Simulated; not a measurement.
Consider the ligand exchange at a B–C bond: `BC1CC1` + `CC(O)F` → `BOC(C)F` + `C1CC1`.

Calculated with an electronic-structure code (gas phase, PBE0-D4/def2-TZVP geometries, no zero-point term in ΔE). CBS: MP2 limit from def2 TZ/QZ plus the TZ coupled-cluster correction, frozen cores. Functionals use def2-TZVPP. B3LYP here is the variant with VWN-RPA as its local correlation; programs differ in this. Each species was taken in one conformer, which may not be the lowest.

`BC1CC1`:

```xyz
11

B    -1.226   -0.762   -0.710
C    -0.057   -0.574    0.241
C     1.097    0.320   -0.231
C     0.188    0.831    0.802
H    -1.538    0.150   -1.426
H    -1.844   -1.786   -0.770
H     0.248   -1.376    0.904
H     1.030    0.729   -1.231
H     2.088   -0.003    0.063
H     0.537    0.870    1.826
H    -0.523    1.602    0.533
```

`CC(O)F`:

```xyz
9

C     0.506    0.700   -0.555
C    -0.176   -0.470    0.091
O    -0.569   -0.120    1.362
F    -1.295   -0.816   -0.660
H    -0.166    1.560   -0.544
H     1.414    0.952   -0.005
H     0.766    0.459   -1.585
H     0.453   -1.370    0.095
H    -0.933   -0.895    1.800
```

`BOC(C)F`:

```xyz
11

B     1.575    0.977   -0.811
O     0.283    0.606   -0.714
C    -0.097   -0.537   -0.007
C    -1.370   -0.283    0.743
F    -0.299   -1.535   -0.927
H     1.810    1.947   -1.466
H     2.422    0.347   -0.239
H     0.727   -0.864    0.639
H    -1.692   -1.195    1.247
H    -2.145    0.039    0.046
H    -1.214    0.499    1.488
```

`C1CC1`:

Cartesian coordinates in Å:
```
C 0.228 -0.660 0.509
C 0.388 0.768 0.088
C -0.616 -0.107 -0.597
H 1.014 -1.358 0.249
H -0.248 -0.860 1.461
H 1.282 1.040 -0.458
H 0.020 1.538 0.754
H -1.665 0.069 -0.397
H -0.403 -0.429 -1.609
```

Task: Is it downhill or uphill in electronic energy at CCSD(T)/CBS, and by how much? (Estimate.)

Result: The calculation gave: Downhill: ΔE = -1.10 eV.

Task: What do these levels give: r2SCAN-D4, PBE, B3LYP, MP2/def2-TZVPP, CCSD(T)/def2-TZVPP, SCS-MP2/def2-QZVPP? (Best estimate.)

Result: Computed: r2SCAN-D4 -1.08, PBE -1.06, B3LYP -1.15, MP2/def2-TZVPP -1.10, CCSD(T)/def2-TZVPP -1.13, SCS-MP2/def2-QZVPP -1.12 eV.

Largest T1 diagnostic among the species: 0.013.

In def2-TZVPP, CCSD(T) changes the Hartree–Fock value by +0.09 eV (the triples alone add +0.01 eV) and MP2 changes it by +0.11 eV.

Wall-clock times of runs on species here (9 to 11 atoms): PBE0-D4/def2-TZVPP single point (4 runs), 1.6 to 10 s each on 2 to 4 threads; r2SCAN-D4/def2-TZVPP single point (4 runs), 3 to 15 s each on 2 to 4 threads; PBE0-D4/def2-TZVP relaxation (4 runs), 9.5 to 64 s each on 2 to 4 threads; MP2/def2-QZVPP single point (4 runs), 13 to 53 s each on 2 to 4 threads; CCSD(T)/def2-TZVPP single point (4 runs), 32 s to 2.4 min each on 2 to 4 threads; PBE0-D4/def2-TZVP vibrational analysis (3 runs), 75 s to 3.9 min each on 2 threads. They ran on various Arm Neoverse and Intel Xeon processors (where recorded). Some hosts were shared, and the program was a development build.
